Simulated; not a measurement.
All-electron atom: Mo+ in [Kr] 4d5.

All-electron calculation, scalar-relativistic Kohn-Sham, LDA (Slater exchange, Perdew-Zunger correlation), spin-unpolarised, spherical densities, point nucleus. Program: a radial shooting solver on a logarithmic mesh with Libxc functionals.

Energy parts (eV):
total: -110047.037
kinetic: 113435.123
electron-nucleus: -265054.112
Hartree: 44811.671
exchange-correlation: -3239.719

Orbitals (lengths in bohr, moments of r in powers of bohr; <r^-3> diverges for s and p1/2; r(max) is where P^2 peaks; r(90%) holds 90 % of the orbital's charge):
orbital  occ.  eigenvalue (eV)   r(max)  r(90%)  <r^-3>
1s          2        -19802.06  0.02290  0.0631       -
2s          2        -2803.221   0.1298   0.238       -
2p          6        -2508.644   0.1036   0.218    2548
3s          2        -482.2058   0.3841   0.635       -
3p          6        -385.6767   0.3774   0.652   424.3
3d         10        -228.0831   0.3220   0.665   56.38
4s          2         -71.2659   0.9871    1.62       -
4p          6         -45.4603    1.070    1.84   61.11
4d          5         -10.6619    1.386    3.08   3.774

The highest occupied level is 4d at -10.662 eV. The density falls to 0.001 e/bohr^3 at r = 4.01 bohr. For comparison, the ionisation energy in NIST's Atomic Spectra Database is 16.2 eV (semi-empirical). In exact Kohn-Sham theory the highest level is minus the ionisation energy, but local and semilocal functionals leave it too shallow, through self-interaction and a potential that decays too fast; potentials with the right tail come closer. Summed over all electrons, <r^2> = 39.35 bohr^2, which gives a Langevin (diamagnetic) susceptibility term of -31.2 x 10^-6 cm^3/mol.

Beside tabulated values, note that spin-unpolarised runs miss the spin-polarisation part of the exchange energy of open shells.

Cost: the run behind this took 0.21 s of wall time on one thread (processor not recorded).
